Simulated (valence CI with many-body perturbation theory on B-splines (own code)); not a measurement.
The numbers below are computed, except where a source is named.
**Rf⁸⁰⁺: what each term of the Hamiltonian does**

Level of theory: valence CI with perturbative core correlation (CI+MBPT): six valence electrons over a frozen Dirac-Fock core [Ar], a basis of 7 s, 7 p, 8 d, 6 f, 4 g, 1 h functions for each j, with the one-electron correlation potential Σ1 (screened to all orders), the two-electron term Σ2, the three-electron term Σ3, Breit, model QED; selected single and double excitations, second order for the rest, scaled by the run's own slope (own B-spline code, finite nucleus).

No measured spectrum was set against this ion. As an estimate, large intervals hold to a few tenths of a per cent, small ones and those within an open d or f shell to about a per cent. Among the levels kept, up to 400 cm⁻¹ of a level comes from second order outside the variational space, and about a tenth of that is noise between levels of different J, which matters for small intervals. Only levels of the ground parity were solved; by the run's estimate the other parity begins above the list, which can be wrong where configurations are misplaced.

Each rung adds one term. CI alone is the Dirac-Coulomb CI over the frozen core; QED comes last and gives the full result, which names the levels. Energies are above (3d3/2^4 3d5/2^2) J=4 on the same rung, in × 10³ cm⁻¹.

Levels are named by their leading jj configuration (3d3/2^4 stands for four electrons in 3d with j = 3/2), which in mixed levels can hold well under half, so a name can repeat and another be missing. Letters in brackets count levels of one name in rising energy.

| Level | CI alone |
| --- | --- |
| (3d3/2^4 3d5/2^2) J=2 | 99.09 |
| (3d3/2^4 3d5/2^2) J=0 | 348.21 |
| (3d3/2^3 3d5/2^3) J=4 [a] | 2758.5 |
| (3d3/2^3 3d5/2^3) J=3 [a] | 2753.9 |
| (3d3/2^3 3d5/2^3) J=6 | 2878.7 |
| (3d3/2^3 3d5/2^3) J=1 [a] | 2811.3 |
| (3d3/2^3 3d5/2^3) J=5 | 2869.9 |
| (3d3/2^3 3d5/2^3) J=2 [a] | 2951.3 |
| (3d3/2^3 3d5/2^3) J=3 [b] | 2976.2 |
| (3d3/2^3 3d5/2^3) J=0 | 3070.9 |
| (3d3/2^3 3d5/2^3) J=4 [b] | 3160.6 |
| (3d3/2^3 3d5/2^3) J=3 [c] | 3171.3 |
| (3d3/2^3 3d5/2^3) J=1 [b] | 3154.0 |
| (3d3/2^3 3d5/2^3) J=2 [b] | 3178.3 |

Task: What do these energies become with core correlation, Breit and QED?

Result: (3d3/2^4 3d5/2^2) J=2 113.73 (+14.64); (3d3/2^4 3d5/2^2) J=0 382.49 (+34.27); (3d3/2^3 3d5/2^3) J=4 [a] 2735.1 (-23.42); (3d3/2^3 3d5/2^3) J=3 [a] 2743.1 (-10.75); (3d3/2^3 3d5/2^3) J=6 2805.3 (-73.34); (3d3/2^3 3d5/2^3) J=1 [a] 2813.2 (+1.86); (3d3/2^3 3d5/2^3) J=5 2818.1 (-51.85); (3d3/2^3 3d5/2^3) J=2 [a] 2930.3 (-20.97); (3d3/2^3 3d5/2^3) J=3 [b] 2945.3 (-30.86); (3d3/2^3 3d5/2^3) J=0 3049.7 (-21.27); (3d3/2^3 3d5/2^3) J=4 [b] 3125.1 (-35.43); (3d3/2^3 3d5/2^3) J=3 [c] 3152.1 (-19.12); (3d3/2^3 3d5/2^3) J=1 [b] 3157.4 (+3.36); (3d3/2^3 3d5/2^3) J=2 [b] 3162.8 (-15.52).

Task: How does the ionisation energy move along the ladder, and which term matters most?

Result: CI alone 10973, + Σ1 10975, + Σ2 10989, + Σ3 10990, + Breit 10982, + QED 10982 eV. The largest step is Σ2, 14 eV. NIST lists 10980 ± 150 eV (theoretical).

Timing: the calculation behind this took 2.7 min (wall time) on one thread of Intel Xeon at 2.3 GHz. The host was shared with other jobs.
